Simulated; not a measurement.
The numbers below are computed, except where a source is named.
Task: Ionisation of the plutonium ion Pu3+, [Rn] 5f5, to [Rn] 5f4 as the strength of local exchange is varied. Level of theory: scalar-relativistic Kohn-Sham, Slater X-alpha exchange (alpha = 2/3 is LDA exchange), no correlation, spin-polarised, spherical densities, finite nucleus; open shells are filled with parallel spins first (spin-orbit coupling, left out, can overturn this in heavy ions); Fermi nuclear charge, rms radius 5.8948 fm (a radial shooting solver on a logarithmic mesh with Libxc functionals).

| alpha | E(Pu3+) (hartree) | exchange (hartree) | IE (eV) | -e of the level emptied (eV) | <r> of it (bohr) |
|---|---|---|---|---|---|
| 0.578 | -29461.0425 | -402.7282 | 33.093 | 26.045 (5f) | 1.318 |
| 0.659 | -29518.0078 | -460.0714 | 35.225 | 28.024 (5f) | 1.291 |
| 0.726 | -29565.2122 | -507.6704 | 37.043 | 29.721 (5f) | 1.270 |
| 0.8 | -29617.4376 | -560.4181 | 39.107 | 31.657 (5f) | 1.248 |
| 0.931 | -29710.1200 | -654.2466 | 42.898 | 35.237 (5f) | 1.213 |
| ? | -29523.6402 | -465.7469 | 35.440 | 28.224 (5f) | 1.288 |

Which alpha was used in the last row?

Result: alpha = 0.667. NIST Atomic Spectra Database: 35.0 +/- 0.4 eV (semi-empirical). The Delta-SCF value meets it near alpha = 0.65. Open shells are spherical and high-spin; term and fine-structure splittings are not resolved. Spin-orbit splitting is averaged out at the scalar-relativistic level.

Time and hardware: 12 timed runs behind this took 0.39 to 0.42 s of wall time each (median 0.4 s), on one thread (processor not recorded).
